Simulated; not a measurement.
(1) Predict a relaxed structure of trans-Ni(NCS)2(en)2 (C₆H₁₆N₆NiS₂), charge 0, triplet, at PBE-D4/def2-SVP.

Results:

(1) 
```xyz
31

C    -0.7847    2.5356    0.9877
C     1.3489   -2.4626   -0.3620
C    -1.8899   -2.1092    0.8805
C    -1.3505   -1.3985    2.1201
C     2.0862    1.4898   -1.3031
C     0.8426    1.9763   -2.0442
N    -1.3335    1.5165    0.6538
N     0.9611   -1.5630   -1.0634
N    -1.8931   -1.1672   -0.2524
N    -0.0076   -0.8733    1.8249
N     1.7047    1.0871    0.0602
N    -0.1712    0.9070   -2.0389
Ni   -0.1126   -0.0140   -0.1244
S     0.0645    3.8640    1.3952
S     1.8121   -3.6238    0.6816
H    -2.6394   -0.4652   -0.1489
H    -2.0229   -1.6630   -1.1420
H    -2.8963   -2.5338    1.0962
H    -1.2173   -2.9551    0.6254
H    -2.0018   -0.5354    2.3695
H    -1.3615   -2.0989    2.9848
H     0.6856   -1.6471    1.8320
H     0.2728   -0.1838    2.5329
H     1.5480    1.9292    0.6483
H     2.4501    0.5274    0.4921
H     2.8636    2.2860   -1.3182
H     2.5006    0.5962   -1.8141
H     0.4223    2.8545   -1.5103
H     1.1196    2.3081   -3.0703
H     0.0910    0.1444   -2.6793
H    -1.0909    1.2716   -2.3138
```
Point group C2 (tolerance 0.1 Å). The metal has 6 neighbours: N 2.11 Å, N 2.11 Å, N 2.13 Å, N 2.13 Å, N 2.13 Å, N 2.13 Å. This is one stationary point.

The PBE-D4/def2-SVP relaxation behind this (31 atoms in its input) took 80 s of wall time on one NVIDIA H100 GPU, with 2 threads of AMD EPYC 7R13. Command: `dft run in.yaml --threads 2 --pin off --events-out ev --progress --plain --max-ram 32768MiB --backend cuda --devices 0, --max-vram 18GiB`. The host and GPU were shared, so the time is rough. The program was a development build.
